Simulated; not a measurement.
Consider the formal exchange of groups at the Si–C bond: `BSC(=C)[SiH3]` + `CC[SiH3]` → `[SiH3]CC[SiH3]` + `BSC=C`.

Computed with an electronic-structure code on PBE0-D4/def2-TZVP structures; ΔE is electronic, products minus reactants. CCSD(T)/CBS adds triple-zeta CCSD(T) − MP2 to the extrapolated MP2 energy (def2 sets, frozen cores). Functionals use def2-TZVPP. One conformer a species, not always the lowest.

`BSC(=C)[SiH3]`:

```xyz
12

B     1.118   -2.023   -0.359
S     0.252   -0.978   -1.468
C    -0.360    0.401   -0.545
C    -1.057    1.318   -1.217
Si   -0.063    0.600    1.294
H     1.589   -3.001   -0.849
H     1.228   -1.773    0.801
H    -1.462    2.189   -0.714
H    -1.248    1.234   -2.284
H     1.387    0.686    1.599
H    -0.656   -0.524    2.061
H    -0.728    1.871    1.680
```

`CC[SiH3]`:

Z-matrix (Å, degrees):
```
C
C 1 1.526
H 1 1.093 2 111.4
H 1 1.093 2 111.6 3 120.1
H 1 1.093 2 111.4 3 -119.8
Si 2 1.876 1 113.4 3 59.9
H 2 1.095 1 110.5 3 -178.6
H 2 1.095 1 110.5 3 -61.7
H 6 1.489 2 110.4 1 -59.6
H 6 1.489 2 110.4 1 59.7
H 6 1.489 2 111.1 1 -180.0
```

`[SiH3]CC[SiH3]`:

```xyz
14

Si   -0.923    2.089   -0.121
C    -0.649    0.279    0.298
C     0.653   -0.277   -0.291
Si    0.921   -2.091    0.117
H    -0.980    2.264   -1.599
H    -2.193    2.598    0.468
H     0.206    2.908    0.400
H    -1.511   -0.293   -0.063
H    -0.655    0.171    1.389
H     1.515    0.292    0.075
H     0.662   -0.164   -1.381
H    -0.209   -2.902   -0.415
H     0.972   -2.276    1.594
H     2.191   -2.598   -0.471
```

`BSC=C`:

Cartesian coordinates in Å:
```
B 1.555 -0.696 -1.242
S 0.125 0.317 -1.138
C -0.434 0.137 0.517
C -1.512 0.758 0.973
H 1.935 -1.314 -0.295
H 2.101 -0.720 -2.300
H 0.166 -0.518 1.140
H -2.107 1.411 0.345
H -1.829 0.625 2.000
```

Q: Is it downhill or uphill in electronic energy at CCSD(T)/CBS, and by how much? (An estimate is asked.)

A: The calculation gave: Uphill: ΔE = +0.11 eV.

Q: What do these levels give: PBE0-D4, ωB97X-V, PBE, PBE0, MP2/CBS(def2), CCSD/CBS(def2)? (Estimate.)

A: The calculation gave: PBE0-D4 0.09, ωB97X-V 0.08, PBE 0.07, PBE0 0.07, MP2/CBS(def2) 0.13, CCSD/CBS(def2) 0.09 eV.

Largest T1 diagnostic among the species: 0.014.

In def2-TZVPP, CCSD(T) changes the Hartree–Fock value by +0.07 eV (the triples alone add +0.02 eV) and MP2 changes it by +0.09 eV. The D4 term adds +0.05 eV with B3LYP and +0.03 eV with PBE0; it sums over pairs of atoms, weighted by their polarisabilities, and B3LYP, whose exchange is more repulsive, gets the larger term.

B3LYP here is the variant with VWN-RPA as its local correlation; programs differ in this.

Wall-clock times of runs on species here (9 to 14 atoms): PBE0-D4/def2-TZVPP single point (4 runs), 2.4 to 4.2 s each on 2 to 4 threads; wB97X-V/def2-TZVPP single point (4 runs), 6 to 11 s each on 2 to 4 threads; PBE0-D4/def2-TZVP relaxation (4 runs), 15 to 37 s each on 2 to 4 threads; CCSD(T)/def2-TZVPP single point (4 runs), 49 s to 3.3 min each on 2 to 4 threads; PBE0-D4/def2-TZVP vibrational analysis (2 runs), 1.7 to 1.8 min each on 2 threads. They ran on AMD EPYC 7B13 or Arm Neoverse V1 (where recorded). Some hosts were shared, so the times are rough. The program was a development build.
